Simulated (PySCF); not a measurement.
Two species compared at the same levels of theory.

First species: C₆H₃FO₂S.
Bonds: C1–C2 (triple), C2–C3, C3–C4 (double), C4–F5, C4–C6, C6–C7 (double), C7–S8, S8–O9 (double), S8–O10 (double), C3–S8. Hydrogens: H11 on C1; H12 on C6; H13 on C7.

Second species: C₅H₁₂N₂O.
InChI=1S/C5H12N2O/c1-4(8)5(2-6)3-7/h5H,2-3,6-7H2,1H3

Levels: PBE0/def2-SVPD for HOMO energy, LUMO energy, HOMO–LUMO gap and static isotropic polarisability; TDDFT PBE0/def2-SVPD for lowest singlet excitation; TDA PBE0/def2-SVPD for lowest triplet excitation (Tamm–Dancoff). Geometries: GFN2-xTB. All species are isolated and taken at one optimised geometry, non-relativistic unless stated. Electronic properties by PySCF.

Values for the first species:

- HOMO energy: -7.51 eV
- LUMO energy: -3.04 eV
- HOMO–LUMO gap: 4.47 eV
- Lowest singlet excitation: 3.75 eV
- Lowest triplet excitation (Tamm–Dancoff): 2.23 eV
- Static isotropic polarisability: 96.7 au

Estimate the same properties for the second species, and the change in each.

```csv
property,first,second,second less first
HOMO energy,-7.51 eV,-6.37 eV,+1.14 eV
LUMO energy,-3.04 eV,-0.54 eV,+2.50 eV
HOMO–LUMO gap,4.47 eV,5.83 eV,+1.36 eV
lowest singlet excitation,3.75 eV,4.35 eV,+0.60 eV
lowest triplet excitation (Tamm–Dancoff),2.23 eV,3.78 eV,+1.55 eV
static isotropic polarisability,96.7 au,81.8 au,-14.9 au
```

On the first: The vertical singlet–triplet gap S1 − T1 is 1.52 eV (TDDFT singlet less Tamm–Dancoff triplet; S1: HOMO→LUMO, weight 0.95; T1: HOMO→LUMO, weight 0.95). S1 lies 0.72 eV below the HOMO–LUMO gap; its leading configuration is HOMO→LUMO, weight 0.95.

On the second: S1 lies 1.48 eV below the HOMO–LUMO gap; its leading configuration is HOMO−1→LUMO, weight 0.66. No computed singlet falls in the visible range (750 to 380 nm, 1.65 to 3.26 eV); S1 lies 1.09 eV above its blue end.

Of two timed runs behind this (TDDFT PBE0/def2-SVPD; inputs of 13 to 20 atoms), the shorter took 44 s of wall time and the longer 49 s, on one thread of AMD EPYC 7R13 or Arm Neoverse V2. The hosts were shared, so the times are rough.
